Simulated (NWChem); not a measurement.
```json
[
 {"": "A", "SMILES": "CB(O)Cl", "formula": "CH4BClO", "geometry optimised at": "PBE0/def2-SVP"},
 {"": "B", "SMILES": "C[Si@@H](OC)F", "formula": "C2H7FOSi", "geometry optimised at": "PBE0/def2-SVP"},
 {"": "C", "SMILES": "F[Si](F)(F)[SiH3]", "formula": "Si2H3F3", "geometry optimised at": "PBE0/def2-SVP"},
 {"": "D", "SMILES": "[I][In]([OH])[I]", "formula": "InHOI2", "geometry optimised at": "PBE0/def2-SVP"}
]
```

Question: Rank by dipole moment, lowest first, as NWChem gives it at Hartree-Fock/def2-TZVPP; def2 core potentials past Kr. Flexible species stand in one conformer each, which need not be the lowest.

Answer: A (0.53 D), D (1.20 D), B (2.09 D), C (2.49 D)
